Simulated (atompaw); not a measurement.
**Scattering properties, PAW (atompaw) potential for Dy (Z = 66)**

Dy, PAW, made with atompaw 4.2.0.5 (PBEsol, scalar-relativistic). Core [Kr] 4d10, reference 4f10 5s2 5p6 5d0 6s1.75 6p0 (charge +0.25). Waves: 5s (bound): rc 1.50 bohr; 6s (bound): rc 1.80 bohr; 5p (bound): rc 2.40 bohr; 6p (bound, empty): rc 2.10 bohr; 5d (bound, empty): rc 3.00 bohr; 5d channel at 1.75 Ry: rc 3.00 bohr; 4f (bound): rc 1.45 bohr; 4f channel at 1.4 Ry: rc 1.45 bohr. Local part: troulliermartins scheme with l = 4 at 0 Ry, radius 2.35 bohr. Core correction: smooth core density matched at 2.70 bohr. Augmentation charge: besselshape compensation charge, radius 2.45 bohr; PAW radius 3.00 bohr; waves and projectors: custom rrkj gramschmidtortho.

The phase is arctan(r·u′/u) with u = r·R(r), unwrapped; energies in Ry, scanned from -6 to 5 Ry. A pole is an energy at which the radial function vanishes at the test radius. The pseudo phase is shifted by a multiple of π to meet the all-electron one at the reference energy, and phase errors are pseudo minus all-electron; the curves can meet again beyond the range given. Levels narrower than the energy grid can be missing from the lists of poles.

```
channel  radius (bohr)  reference energy (Ry)  poles, all-electron  poles, pseudo  unbroken range about the reference energy with phases within 0.05 rad  phase error 1 Ry above the reference energy (rad)
      s           3.00                  -0.37          -3.68, 2.01    -3.68, 2.00                                                              below 4.5                                             -0.000
      p           3.00                  -0.16          -1.86, 3.29    -1.86, 3.16                                                              below 4.5                                             -0.006
      d           3.00                  -0.18                 0.53     0.53, 4.80                                                              below 2.5                                             -0.001
      f           3.00                  -0.34          -0.32, 3.24    -0.32, 3.24                                                        the whole range                                             +0.000
```

Phases in the f channel:

| E (Ry) | all-electron | pseudo |
| --- | --- | --- |
| -6.00 | 1.441 | 1.441 |
| -5.52 | 1.436 | 1.436 |
| -5.04 | 1.430 | 1.430 |
| -4.56 | 1.424 | 1.424 |
| -4.08 | 1.417 | 1.417 |
| -3.60 | 1.408 | 1.408 |
| -3.12 | 1.398 | 1.398 |
| -2.64 | 1.386 | 1.386 |
| -2.16 | 1.370 | 1.370 |
| -1.68 | 1.350 | 1.350 |
| -1.20 | 1.322 | 1.322 |
| -0.72 | 1.271 | 1.271 |
| -0.24 | -1.781 | -1.781 |
| 0.24 | -1.948 | -1.948 |
| 0.72 | -2.132 | -2.132 |
| 1.20 | -2.678 | -2.678 |
| 1.68 | -3.921 | -3.921 |
| 2.16 | -4.427 | -4.427 |
| 2.64 | -4.601 | -4.601 |
| 3.12 | -4.694 | -4.694 |
| 3.60 | -4.763 | -4.763 |
| 4.08 | -4.830 | -4.830 |
| 4.56 | -4.919 | -4.920 |

The atompaw run behind this took 10 s on one thread (processor not recorded).
